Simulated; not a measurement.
Reactions of C₂H₅Cl₂Ga (`C[CH2][Ga]([Cl])[Cl]`).

Computed with an electronic-structure code on PBE0-D4/def2-TZVP structures; ΔE is electronic, products minus reactants. CBS: MP2 limit from def2 TZ/QZ plus the TZ coupled-cluster correction, frozen cores. This one scheme is used for every species. def2 core potentials past Kr. For Ga, I, Sn outer-core shells are correlated without core-valence functions, which leaves a few kJ/mol of doubt a bond. Scalar relativity is left out up to krypton. Each species was taken in one conformer, which may not be the lowest.

(1) Order these by ΔE at CCSD(T)/CBS, lowest first. (An estimate is asked.)
A. `C[CH2][Ga]([Cl])[Cl]` + `CC(C)I` → `C[CH2][Ga]([CH3])[Cl]` + `CC(Cl)I`
B. `C[CH2][Ga]([Cl])[Cl]` + `C[O][Sn]([CH3])([F])[SH]` → `C[O][Sn]([CH3])([F])[S]C` + `[CH3][Ga]([Cl])[Cl]`
C. `C[CH2][Ga]([Cl])[Cl]` + `N[SiH2][SiH3]` → `[SiH3][Ga]([Cl])[Cl]` + `CC[SiH2]N`
D. `C[CH2][Ga]([Cl])[Cl]` + H₂S → `[SH][Ga]([Cl])[Cl]` + `CC`
E. `C[CH2][Ga]([Cl])[Cl]` + `[NH2][SnH3]` → `C[NH][SnH3]` + `[CH3][Ga]([Cl])[Cl]`
F. `C[CH2][Ga]([Cl])[Cl]` + HCl → `[Cl][Ga]([Cl])[Cl]` + `CC`
G. `C[CH2][Ga]([Cl])[Cl]` + `C#C[NH][SnH3]` → `C#[C][Ga]([Cl])[Cl]` + `CC[NH][SnH3]`
H. `C[CH2][Ga]([Cl])[Cl]` + `CC(C)N` → `CC(C)[NH][Ga]([Cl])[Cl]` + `CC`

Largest T1 diagnostic: 0.014, for `C#C[NH][SnH3]`.

## Answers

(1) F (-1.07 eV), D (-0.92 eV), H (-0.52 eV), C (-0.30 eV), G (-0.06 eV), B (+0.07 eV), E (+0.35 eV), A (+1.68 eV).

Wall-clock times of runs on species here (2 to 16 atoms): PBE0-D4/def2-TZVP relaxation (22 runs), 0.6 s to 1.9 min each on 2 to 4 threads, plus one NVIDIA H100 GPU for 5 of the runs; PBE0-D4/def2-TZVP vibrational analysis (20 runs), 1.5 s to 4.8 min each on 2 to 4 threads, plus one NVIDIA H100 GPU for 4 of the runs. They ran on various AMD EPYC and Arm Neoverse processors (where recorded). Some hosts and some GPUs were shared, and the program was a development build.
